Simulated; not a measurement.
A structure relaxed at B3LYP-D4/def2-SVP, charge 0, singlet:

```xyz
16

Cu    0.1870    2.0880   -0.9869
S     0.4722    1.0690    0.9919
C     1.4828   -0.3956    0.4180
C     0.5266   -1.5960    0.3720
C    -0.8841   -1.0710    0.0832
C    -1.1065    0.0958    1.0401
H     2.3158   -0.5335    1.1206
H     1.8916   -0.1444   -0.5691
H     0.8605   -2.3222   -0.3852
H     0.5333   -2.1120    1.3463
H    -0.9562   -0.7103   -0.9567
H    -1.6507   -1.8497    0.2238
H    -1.9273    0.7641    0.7495
H    -1.2646   -0.2415    2.0759
S    -0.1591    2.8408   -2.9753
H    -0.3211    4.1186   -2.5481
```

Give its formula, name or SMILES.

Cu(THT)(SH) (C₄H₉CuS₂).

Summarise the bond lengths by kind (pairs closer than 1.2 times the sum of covalent radii, bridged metal pairs left out).

3 × C–C 1.53 to 1.54 Å; 2 × Cu–S 2.15 to 2.24 Å; 2 × C–S 1.86 to 1.87 Å; 8 × C–H 1.10 Å; 1 × H–S 1.36 Å. The metal has 2 neighbours: S 2.24 Å, S 2.15 Å.

Cost: a run of the B3LYP-D4/def2-SVP relaxation behind this (16 atoms in its input) needed 23 s on 4 threads of Arm Neoverse V2. Launch command: `dft run in.yaml --threads 4 --pin off --events-out ev --progress --plain --max-ram 8704MiB`. The host was shared with other jobs. The program was a development build.
